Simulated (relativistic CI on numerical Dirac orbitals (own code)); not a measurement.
**Sensitivity of the levels of Es LXXXI to α and to the nuclear radius**

These numbers are calculated, not measured: Dirac-Coulomb-Breit CI, KLI orbitals optimised for each configuration, derivatives by finite differences, unscaled Slater integrals, QED left out (own radial code, finite nucleus).

Configurations in the expansion (outside the closed core [Ne]): 3s2 3p6 3d, 3s2 3p5 3d2, 3s 3p6 3d2, 3s2 3p6 4s, 3s2 3p6 4p, 3p6 3d3, 3p5 3d4. Double excitations out of closed p, d and f shells are left out; levels of such configurations are missing from the list, as are those of other unlisted configurations, and high levels can miss mixing partners.

With x = (α/α₀)² − 1 an excitation energy changes as ω = ω₀ + qx; K = 2q/ω₀ is the relative enhancement. Terms are leading LS components, so labels can repeat. The field-shift factor is F = δν/δ⟨r²⟩ for the transition from the lowest level.

Lowest level 3s2 3p6 3d 2D_3/2.

```
               Level  ω₀ (cm⁻¹)   q (cm⁻¹)      K  F (GHz/fm²)
   3s2 3p6 3d 2D_5/2    2400186  2.497e+06   2.08          269
 3s2 3p5 3d2 4D°_3/2    3036903     340300  0.224          212
 3s2 3p5 3d2 4D°_1/2    3094596     369500  0.239          216
 3s2 3p5 3d2 4F°_5/2    3118945     334100  0.214          214
 3s2 3p5 3d2 2G°_7/2    3129059     312700    0.2          212
 3s2 3p5 3d2 2P°_3/2    3434649     373600  0.218          221
 3s2 3p5 3d2 4D°_5/2    5360282  2.822e+06   1.05          479
 3s2 3p5 3d2 4G°_9/2    5396888  2.794e+06   1.04          479
 3s2 3p5 3d2 4F°_7/2    5448111  2.813e+06   1.03          482
 3s2 3p5 3d2 4D°_3/2    5503984  2.832e+06   1.03          481
3s2 3p5 3d2 2H°_11/2    5518359  2.774e+06   1.01          482
 3s2 3p5 3d2 4P°_5/2    5518635  2.819e+06   1.02          482
 3s2 3p5 3d2 2G°_7/2    5544037  2.801e+06   1.01          482
 3s2 3p5 3d2 2S°_1/2    5635101  2.832e+06   1.01          483
 3s2 3p5 3d2 2F°_7/2    5680783  2.816e+06  0.992          487
 3s2 3p5 3d2 4D°_5/2    5703720  2.832e+06  0.993          488
 3s2 3p5 3d2 2G°_9/2    5731653  2.803e+06  0.978          487
 3s2 3p5 3d2 4S°_3/2    5753432  2.849e+06   0.99          490
 3s2 3p5 3d2 2D°_3/2    5970196  2.866e+06   0.96          461
 3s2 3p5 3d2 2F°_5/2    6033374  2.833e+06  0.939          489
 3s2 3p5 3d2 2P°_1/2    6097640  2.838e+06  0.931          478
3s2 3p5 3d2 4G°_11/2    7782901  5.271e+06   1.35          749
 3s2 3p5 3d2 2D°_5/2    7891456  5.304e+06   1.34          751
```

At this charge energies of transitions that change n are usually good to better than 1 %, and those within a shell (Δn = 0) to a few per cent.
